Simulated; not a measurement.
Program: an electronic-structure code.

The input (input.yaml):

```yaml
accuracy: low
crystal:
  lattice:
    - [5.656653, 0.0, 0.0]
    - [0.0, 5.656653, 0.0]
    - [0.0, 0.0, 5.656653]
  atoms:
    - { symbol: O, position: [0.29838342, -0.07109039, 1.00236712] }
    - { symbol: H, position: [0.2959649, 0.08539432, 0.93714981] }
    - { symbol: H, position: [0.43320116, -0.07060825, 1.10841148] }
    - { symbol: O, position: [0.0427058, 0.64291558, 0.25754245] }
    - { symbol: H, position: [0.12773623, 0.72818581, 0.13447777] }
    - { symbol: H, position: [-0.06012603, 0.53962461, 0.17393097] }
    - { symbol: O, position: [0.29544397, 0.52526142, 0.66210177] }
    - { symbol: H, position: [0.23669635, 0.56677337, 0.50293875] }
    - { symbol: H, position: [0.30610304, 0.67831395, 0.75362512] }
    - { symbol: O, position: [0.69395315, 0.97305633, 0.26070359] }
    - { symbol: H, position: [0.75265024, 1.09990028, 0.17018819] }
    - { symbol: H, position: [0.8181228, 0.84924534, 0.27314934] }
    - { symbol: O, position: [0.79696039, 0.33847251, 0.95107957] }
    - { symbol: C, position: [0.79698363, 0.43310499, 0.76071588] }
    - { symbol: H, position: [0.76046793, 0.63233676, 0.74150909] }
    - { symbol: H, position: [0.84282354, 0.34761057, 0.59404091] }
basis:
  ecutwfc: 500.0
kpoints:
  mp_grid: { grid: [1, 1, 1] }
hamiltonian:
  xc: r2scan
  dispersion: d3bj
scf:
  occupations: { method: fermi_dirac, width: 0.05 }
  lower_state_search: "off"
  max_iter: 52
md:
  timestep: 10.0
  n_steps: 25
  ensemble: nvt_langevin
  temperature: 250.0
  initial_velocities: maxwell_boltzmann
  seed: 950728
  friction: 0.005
```

Command:

```bash
$ dft run input.yaml --threads 1 --pin off --max-ram 3072MiB --backend cpu --events-out ev --progress --plain --runs-dir out
```

Problem. What happens when this is run, and what is wrong with the input?

Solution. The time step is many times too long. The program accepted the input, but its numbers aren't properties of this system. The calculation hadn't finished when its time ran out.

```
md step     0: t =     0.00 fs  T =   234.4 K  F+E_penalty+E_count = -3254.44237518 eV  E_kin = 0.484725 eV  (9 SCF iters)
md step     2: t =    20.00 fs  T = 527729259.0 K  F+E_penalty+E_count = -3086.40877746 eV  E_kin = 1091428.535380 eV  (20 SCF iters)
[... lines left out ...]
Error: SIGTERM received: cancelled by the caller after 10 completed SCF iterations
```

The r2SCAN-D3(BJ) dynamics run behind this (16 atoms in its input) was stopped at its time limit after 4 min of wall time on one thread of Intel Xeon Platinum 8259CL (Skylake/Cascade Lake), with a peak memory of 0.64 GiB. The host was shared, so the time is rough. The program was a development build.
